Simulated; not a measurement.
Zr+, configuration [Kr] 4d2 5p1 (not the ground configuration). All-electron calculation, non-relativistic Kohn-Sham, PBE, spin-polarised, spherical densities, point nucleus; open shells are filled with parallel spins first (spin-orbit coupling, left out, can overturn this in heavy ions); relativity is left out, which matters for an element this heavy. Program: a radial shooting solver on a logarithmic mesh with Libxc functionals.

Radial electron density D(r) = 4 pi r^2 rho(r):

r (bohr),D(r) (e/bohr),spin D(r)
0.001947,1.816,-0.0000379
0.002618,3.110,-0.0000647
0.00352,5.231,-0.000108
0.004733,8.582,-0.000177
0.006363,13.62,-0.000276
0.008487,20.45,-0.000404
0.01141,29.31,-0.000549
0.01534,38.86,-0.000644
0.02063,46.59,-0.000559
0.02773,49.44,-0.0000937
0.03699,46.61,0.000932
0.04973,42.18,0.00281
0.06686,44.25,0.00638
0.08989,54.61,0.0155
0.1208,60.86,0.0410
0.1625,51.17,0.0971
0.2167,38.38,0.175
0.2914,40.72,0.217
0.3917,45.14,0.140
0.5267,31.18,0.00751
0.7081,13.83,0.0743
0.952,9.291,0.494
1.27,8.682,0.968
1.707,4.974,1.07
2.295,1.788,0.838
3.086,0.7053,0.601
4.149,0.3836,0.379
5.578,0.1471,0.147
7.439,0.02891,0.0289
10,0.001918,0.00192

D(r) has 4 maxima, at r = 0.0273, 0.118, 0.370, 1.06 bohr, and minima at 0.0543, 0.239, 0.975 bohr, inside which lie 2.05, 11.11, 29.51 electrons.

Timing: the calculation behind this took 0.16 s of wall time on one thread (processor not recorded).
